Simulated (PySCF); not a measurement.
NMR data sheet: C5H10NPSi

- Formula: C5H10NPSi
- SMILES: C[C@@]1(C#N)C[C@H]1[SiH2]P
- InChI: InChI=1S/C5H10NPSi/c1-5(3-6)2-4(5)8-7/h4H,2,7-8H2,1H3/t4-,5+/m1/s1
- Point group of the computed structure: C1
- Carbon signals: 5
- Proton signals: 7

Bonds (- single, = double, # triple, : aromatic): C1-C2, C2-C3, C3#N4, C2-C5, C5-C6, C6-Si7, Si7-P8, C6-C2. C1 carries H9, H10, H11; C5 carries H12, H13; C6 carries H14; Si7 carries H15, H16; P8 carries H17, H18. Stereochemistry as in C[C@@]1(C#N)C[C@H]1[SiH2]P. H13 is cis to Si7 on the ring; H16 is pro-R; H15 is pro-S; H12 is trans to Si7 on the ring.

Computed data (PySCF): NMR shieldings at PBE0/pcSseg-1/GIAO, geometry: GFN2-xTB. One computed conformer, relativity neglected, rapidly exchanging positions averaged, gas phase.

Chemical shifts δ = σref − σ; 1H, 13C, 29Si vs TMS; H3PO4 for 31P; 15N against NH3, all at this level.

| carbon | δC, type | δH (multiplicity) | HMBC from (2–3 bonds) | span of the C tensor (ppm) |
| --- | --- | --- | --- | --- |
| C1 | 23.4, CH3 | 1.59 (s) | H12, H13, H14 | 36 |
| C2 | 8.5, C | – | H15, H16, H9/H10/H11, H12, H13, H14 | 70 |
| C3 | 129.3, C | – | H9/H10/H11, H12, H13, H14 | 360 |
| C5 | 25.8, CH2 | H12 1.53 (m); H13 0.66 (m) | H15, H16, H9/H10/H11, H14 | 57 |
| C6 | 12.7, CH | 0.51 (m) | H15, H16, H9/H10/H11, H12, H17/H18, H13 | 65 |

Other nuclei:
```
  atoms  nucleus                            environment  δ (ppm)  σ (ppm)
    H15       1H   hydrogen on a silicon bonded to C, P     5.02    26.70
    H16       1H   hydrogen on a silicon bonded to C, P     3.99    27.73
H17/H18       1H  hydrogen on a phosphorus bonded to Si     1.22    30.50
     P8      31P           phosphorus bonded to Si, 2 H   -309.5    627.8
    Si7     29Si            silicon bonded to C, P, 2 H    -41.1    390.3
     N4      15N                       nitrile nitrogen    288.6    -20.8
```

δC 129.3: nitrile carbon; this is the usual window of a C≡N carbon, which has no attached hydrogen. δC 25.8, 12.7, 8.5: three-membered-ring carbon; carbons of three-membered rings are unusually shielded. δC 23.4: methyl carbon; aliphatic region, no heteroatom directly attached. δH 5.02, 3.99: hydrogen on a silicon bonded to C, P. δH 1.53, 0.66, 0.51: hydrogen on a three-membered-ring carbon; cyclopropane-type protons are shielded by the ring.

Splittings by 31P in the carbon and heteronuclear signals aren't shown, as no couplings were computed. Shifts are as computed. Against solution values, carbons near 30 ppm lie about +3 ppm off and those near 130 ppm about +5 ppm. Of 1211 compounds with measured shifts, 218 miss one by over three times the rms of a fit or turn the order of signals round; such compounds aren't used in these exercises. Experimental scales use liquid or dissolved standards, which lie at an offset from isolated NH3 (liquid NH3: subtract about 20 ppm) and H3PO4. Unscaled 15N shifts of sp2 nitrogen come out 20 to 40 ppm too high even then. Multiplicities follow the n + 1 count of equivalent neighbours, as no J values were calculated; m marks all less simple cases, F and P coupling included.

Time and hardware: the PBE0/pcSseg-1 NMR shielding run behind this (18 atoms in its input) took 2.2 min on one thread of Intel Xeon at 2.5 GHz, with a peak memory of 0.92 GiB. The host was shared with other jobs, which can slow a run.
